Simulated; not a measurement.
Problem. The mean radii <r> (bohr) of the occupied orbitals of an atom or ion are listed with their occupations. All-electron calculation, Dirac Kohn-Sham, exchange-only LDA, spin-unpolarised, spherical densities, finite nucleus; Fermi nuclear charge, rms radius of each element as measured or else 0.836 A^(1/3) + 0.57 fm. Program: a radial shooting solver on a logarithmic mesh with Libxc functionals.

| orbital | occ. | <r> |
|---|---|---|
| 1s1/2 | 2 | 0.01182 |
| 2s1/2 | 2 | 0.04869 |
| 2p1/2 | 2 | 0.03878 |
| 2p3/2 | 4 | 0.05032 |
| 3s1/2 | 2 | 0.1274 |
| 3p1/2 | 2 | 0.1189 |
| 3p3/2 | 4 | 0.1395 |
| 3d3/2 | 4 | 0.1196 |
| 3d5/2 | 6 | 0.1255 |
| 4s1/2 | 2 | 0.2747 |
| 4p1/2 | 2 | 0.2713 |
| 4p3/2 | 4 | 0.3106 |
| 4d3/2 | 4 | 0.3039 |
| 4d5/2 | 6 | 0.3150 |
| 4f5/2 | 6 | 0.2971 |
| 4f7/2 | 8 | 0.3024 |
| 5s1/2 | 2 | 0.5561 |
| 5p1/2 | 2 | 0.5716 |
| 5p3/2 | 4 | 0.6534 |
| 5d3/2 | 4 | 0.7110 |
| 5d5/2 | 6 | 0.7384 |
| 6s1/2 | 2 | 1.200 |
| 6p1/2 | 1.66667 | 1.312 |
| 6p3/2 | 3.33333 | 1.540 |
| 5f5/2 | 4.71429 | 0.9822 |
| 5f7/2 | 6.28571 | 1.008 |
| 6d3/2 | 0.4 | 2.018 |
| 6d5/2 | 0.6 | 2.101 |

Name the element and its charge. Open shells, if any, are shared by 2j + 1.

Solution. Z = 101, mendelevium, charge +4: Md4+ in [Hg] 5f11 6p5 6d1. The 1s radius gives Z: for a bare nucleus <r> = (2 gamma + 1)/(2Z) with gamma = sqrt(1 - (Z/c)^2), 0.01164 bohr for Z = 101, and screening makes it slightly larger (0.01182 here). The occupations add up to 97, and the charge is Z minus that.

The calculation behind this took 0.22 s of wall time on one thread (processor not recorded).
